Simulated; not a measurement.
Values are calculated unless marked as measured or tabulated.
Species: Dy11+. Configuration: [Kr] 4d10 4f(5/2: 5, 7/2: 0) 5s2 5p(1/2: 2, 3/2: 0) (not the ground configuration).

Code: a radial shooting solver on a logarithmic mesh with Libxc functionals. Model: Dirac Kohn-Sham, BLYP, spin-unpolarised, spherical densities, finite nucleus; Fermi nuclear charge, rms radius 5.2218 fm.

Energy parts (Ry):
part                       energy
total                 -24264.3210
kinetic                26624.4829
electron-nucleus      -58941.3928
Hartree                 8566.7300
exchange-correlation    -514.1410

Orbitals (lengths in bohr, moments of r in powers of bohr; r(max) is where P^2 peaks):
orbital	occ.	eigenvalue (Ry)	<r>	r(max)	<r^4>
1s1/2	2	-3955.434	0.02112	0.01337	9.918e-07
2s1/2	2	-671.9419	0.08923	0.07622	0.0001554
2p1/2	2	-639.9152	0.07438	0.05740	0.00009559
2p3/2	4	-581.0963	0.08144	0.06342	0.0001279
3s1/2	2	-162.4385	0.2341	0.2157	0.005956
3p1/2	2	-148.4554	0.2238	0.2031	0.005377
3p3/2	4	-136.2418	0.2371	0.2157	0.006680
3d3/2	4	-112.1675	0.2096	0.1709	0.004763
3d5/2	6	-109.5027	0.2138	0.1744	0.005092
4s1/2	2	-44.80443	0.5237	0.4920	0.1380
4p1/2	2	-39.24869	0.5321	0.4945	0.1530
4p3/2	4	-36.41080	0.5604	0.5205	0.1874
4d3/2	4	-27.20666	0.5824	0.5225	0.2407
4d5/2	6	-26.67407	0.5917	0.5306	0.2557
4f5/2	5	-15.45742	0.6481	0.5010	0.4726
4f7/2	0	-15.36285	0.6528	0.5046	0.4852
5s1/2	2	-16.57634	1.112	1.059	2.619
5p1/2	2	-14.65721	1.175	1.112	3.311
5p3/2	0	-14.01002	1.225	1.163	3.900

The highest occupied level is 5p1/2 at -199.42 eV. The configuration is held as typed, so some empty levels lie below it. The density falls to 0.001 e/bohr^3 at r = 2.34 bohr. Summed over all electrons, <r^2> = 16.11 bohr^2, which gives a Langevin (diamagnetic) susceptibility term of -12.8 x 10^-6 cm^3/mol. The electron density at the nucleus is 7.41e+05 e/bohr^3.

Timing: the run behind this took 0.2 s of wall time on one thread (processor not recorded).
